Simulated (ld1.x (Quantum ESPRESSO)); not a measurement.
Debugging a pseudopotential input (chromium (Cr), ld1.x (Quantum ESPRESSO) 7.5)

Command:

```bash
ld1.x < Cr.in > Cr.out
```

Input:

```
&input
   title='Cr', zed=24., rel=1, dft='PZ', iswitch=3,
   config='[Ar] 3d5 4s1 4p0',
   nld=3, rlderiv=2.05, eminld=-7.0, emaxld=5.0, deld=0.02
 /
 &inputp
   pseudotype=3, lpaw=.true., tm=.true., lloc=-1, rcloc=1.50,
   nlcc=.true.,
   which_augfun='PSQ', rmatch_augfun_nc=.true.,
   file_pseudopw='Cr.UPF', file_wfcaegen='ae.wfc', file_wfcncgen='nc.wfc', file_beta='beta', file_chi='chi', file_wfcusgen='us.wfc'
 /
6
3S  1  0   2.00   0.00  1.60  1.90  0.0
4S  2  0   1.00   0.00  1.60  1.90  0.0
3P  2  1   6.00   0.00  1.35  1.40  0.0
4P  3  2   0.00   0.00  1.35  1.40  0.0
3D  3  2   5.00   0.00  1.55  1.90  0.0
3D  3  2   0.00   1.45  1.55  1.90  0.0
 &test
   configts(1)='3s2 3p6 3d5 4s1 4p0'
 /
```

Output:

```
Program LD1 v.7.5

 %%%%%%%%%%%%%%%%%%%%%%%%%%%%%%%%%%%%%%%%%%%%%%%%%%%%%%%%%%%%%%%%%%%%%%%%%%%%%%
     Error in routine read_psconfig (4):
     ps-label wrong?
 %%%%%%%%%%%%%%%%%%%%%%%%%%%%%%%%%%%%%%%%%%%%%%%%%%%%%%%%%%%%%%%%%%%%%%%%%%%%%%

     stopping ...
```

Task: This input was made by a single change from one that runs to its end. What was changed?

Result: The change: angular momentum of 4P typed wrongly. The program refuses the input: "read_psconfig: ps-label wrong?".
